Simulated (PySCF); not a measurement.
Compound: C₃H₁₂Ge₂Si.
Structure used (PBE0-D3(BJ)/def2-SVP), in Å, numbered top down from 1:
```xyz
18
C3H12Ge2Si angstrom
C     -2.538    0.996    0.600
C     -1.510    0.582   -0.145
C     -1.436   -0.719   -0.874
Si    -0.368   -2.005    0.031
Ge     1.918   -1.325    0.243
Ge     2.368    0.908   -0.595
H     -3.446    0.395    0.708
H     -2.507    1.953    1.127
H     -0.626    1.229   -0.216
H     -1.017   -0.585   -1.886
H     -2.439   -1.164   -0.991
H     -0.938   -2.243    1.393
H     -0.401   -3.295   -0.730
H      2.821   -2.303   -0.539
H      2.366   -1.377    1.719
H      3.880    1.115   -0.807
H      1.653    1.133   -1.943
H      1.860    1.972    0.397
```

All values: CAM-B3LYP/def2-SVPD (PySCF, non-relativistic), on one gas-phase PBE0-D3(BJ)/def2-SVP geometry that isn't relaxed in the solvent. The solvent is an IEF-PCM continuum (cavity from Bondi-type radii × 1.2), and excitations are vertical TDDFT with non-equilibrium linear response and a frozen core. The model holds no explicit solvent molecules, cavitation or dispersion. Spin–orbit coupling is left out although an atom past zinc is present.

Gas-phase singlets (H = HOMO, L = LUMO):

```tsv
state	E (eV)	λ (nm)	f	leading configurations
S1	6.452	192	0.032	H→L 63%, H-1→L 14%
S2	6.561	189	0.142	H→L+1 53%, H→L+2 15%, H-1→L+2 11%
S3	6.595	188	0.194	H-1→L 64%, H→L 17%
S4	6.769	183	0.129	H-1→L+1 29%, H→L+1 20%, H-1→L+2 19%
S5	6.967	178	0.182	H-1→L+1 46%, H-1→L+2 24%, H→L+2 11%
```

Question: How does the list change in acetone (ε = 20.49)?

Answer: 
| state | E (eV) | λ (nm) | f | leading configurations | change by rank (eV) |
| --- | --- | --- | --- | --- | --- |
| S1 | 6.456 | 192 | 0.118 | H→L 51%, H-1→L 27% | +0.004 |
| S2 | 6.483 | 191 | 0.321 | H→L+1 62%, H→L+2 16% | -0.078 |
| S3 | 6.594 | 188 | 0.247 | H-1→L 54%, H→L 23% | -0.001 |
| S4 | 6.734 | 184 | 0.107 | H-1→L+1 40%, H-1→L+2 18%, H-1→L+3 14% | -0.035 |
| S5 | 6.927 | 179 | 0.242 | H-1→L+1 37%, H-1→L+2 32%, H→L+2 12% | -0.040 |

Question: The ground-state energy changes by -0.072 eV from gas to acetone. By how much does the total energy of gas-phase S2 change?

Answer: E(S2) = E(S0) + excitation energy, so it changes by -0.072 − 0.078 = -0.150 eV: it is lowered more than the ground state, which is what a red shift means. This is the vertical state, with the slow part of the continuum still set for S0.

Question: How do the frontier levels move from gas to acetone?

Answer: 
```json
{"orbital": "LUMO+2", "gas (eV)": "0.93", "solvent (eV)": "1.08", "change (eV)": "+0.15", "Löwdin shares, gas": "Ge5 25 %, Ge6 17 %, Si4 14 %, H15 10 %", "Löwdin shares, solvent": "Ge5 24 %, Ge6 18 %, Si4 14 %, H15 10 %"}
{"orbital": "LUMO+1", "gas (eV)": "0.74", "solvent (eV)": "0.87", "change (eV)": "+0.13", "Löwdin shares, gas": "Ge5 21 %, C1 13 %, C2 12 %, Si4 11 %", "Löwdin shares, solvent": "Ge5 21 %, C1 14 %, C2 12 %, Si4 11 %"}
{"orbital": "LUMO", "gas (eV)": "0.42", "solvent (eV)": "0.56", "change (eV)": "+0.14", "Löwdin shares, gas": "Ge6 25 %, Ge5 17 %, Si4 15 %, H16 8 %", "Löwdin shares, solvent": "Ge6 26 %, Ge5 17 %, Si4 14 %, H16 8 %"}
{"orbital": "HOMO", "gas (eV)": "-8.55", "solvent (eV)": "-8.42", "change (eV)": "+0.13", "Löwdin shares, gas": "C1 32 %, C2 27 %, C3 14 %, Si4 9 %", "Löwdin shares, solvent": "C1 32 %, C2 26 %, C3 14 %, Si4 9 %"}
{"orbital": "HOMO-1", "gas (eV)": "-8.96", "solvent (eV)": "-8.82", "change (eV)": "+0.14", "Löwdin shares, gas": "Ge5 30 %, Ge6 23 %, Si4 19 %, H16 5 %", "Löwdin shares, solvent": "Ge5 30 %, Ge6 23 %, Si4 19 %, H16 5 %"}
{"orbital": "HOMO-2", "gas (eV)": "-9.73", "solvent (eV)": "-9.59", "change (eV)": "+0.14", "Löwdin shares, gas": "Ge5 33 %, Ge6 15 %, Si4 11 %, H14 10 %", "Löwdin shares, solvent": "Ge5 32 %, Ge6 15 %, Si4 10 %, H14 10 %"}
{"orbital": "HOMO-3", "gas (eV)": "-10.44", "solvent (eV)": "-10.31", "change (eV)": "+0.13", "Löwdin shares, gas": "Ge5 23 %, H15 14 %, H14 13 %, Ge6 11 %", "Löwdin shares, solvent": "Ge5 23 %, H15 14 %, H14 13 %, Ge6 12 %"}
```

The HOMO–LUMO gap goes from 8.96 to 8.99 eV.

On Arm Neoverse V1, one thread, no GPU, shared host, this took 1.8 min of wall time and 1.6 GiB of memory at its peak. This is the whole response run at CAM-B3LYP/def2-SVPD in acetone, SCF included.
